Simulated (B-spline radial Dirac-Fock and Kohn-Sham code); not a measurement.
## Atomic neptunium: differential elastic cross section for electrons at 300 keV

The computed values come from a radial B-spline solver: relativistic (Dirac) partial waves in the static field of the Dirac-Fock atom with Furness-McCarthy exchange, without polarisation or absorption potentials.

The run's input, task.json:

```json
{"items": [{
  "Z": 93,
  "q": 0,
  "cfg": [[1, 0, 2], [2, 0, 2], [2, 1, 6], [3, 0, 2], [3, 1, 6], [3, 2, 10], [4, 0, 2], [4, 1, 6], [4, 2, 10], [4, 3, 14], [5, 0, 2], [5, 1, 6], [5, 2, 10], [5, 3, 4], [6, 0, 2], [6, 1, 6], [6, 2, 1], [7, 0, 2]],
  "A": 237,
  "rrms": 5.7436,
  "do": "elastic",
  "energies": [[300000, 0]],
  "theta": [0, 1, 2, 3, 5, 7, 10, 15, 20, 25, 30, 40, 50, 60, 70, 80, 90, 100, 110, 120, 130, 140, 150, 160, 170, 180]
}]}
```

Run with: `python xray2_run.py task.json out`

| θ (°) | dσ/dΩ (a₀²/sr) | Sherman function |
| --- | --- | --- |
| 0 | 2880 | 0.000 |
| 1 | 115 | 0.000 |
| 2 | 16.8 | 0.000 |
| 3 | 4.81 | 0.000 |
| 5 | 0.896 | 0.000 |
| 7 | 0.282 | 0.001 |
| 10 | 0.0792 | 0.002 |
| 15 | 0.0182 | 0.005 |
| 20 | 0.00637 | 0.011 |
| 25 | 0.00283 | 0.017 |
| 30 | 0.00149 | 0.022 |
| 40 | 0.000579 | 0.019 |
| 50 | 0.000296 | -0.009 |
| 60 | 0.000177 | -0.060 |
| 70 | 0.000117 | -0.128 |
| 80 | 8.17e-05 | -0.207 |
| 90 | 5.94e-05 | -0.293 |
| 100 | 4.43e-05 | -0.380 |
| 110 | 3.38e-05 | -0.461 |
| 120 | 2.63e-05 | -0.530 |
| 130 | 2.08e-05 | -0.573 |
| 140 | 1.69e-05 | -0.577 |
| 150 | 1.41e-05 | -0.525 |
| 160 | 1.22e-05 | -0.407 |
| 170 | 1.12e-05 | -0.224 |
| 180 | 1.08e-05 | 0.000 |

The total elastic cross section is 0.650 a₀², the first transport cross section 0.00136 a₀² and the second, weighted with (3/2) sin²θ, 0.00315 a₀². The mean deflection is ⟨1 − cos θ⟩ = 0.00209, and 0.028 % of the collisions scatter beyond 90°.

Phase shifts modulo π (rad) for κ = −1 to −5: 0.944, -0.141, -0.622, -0.927, -1.149.
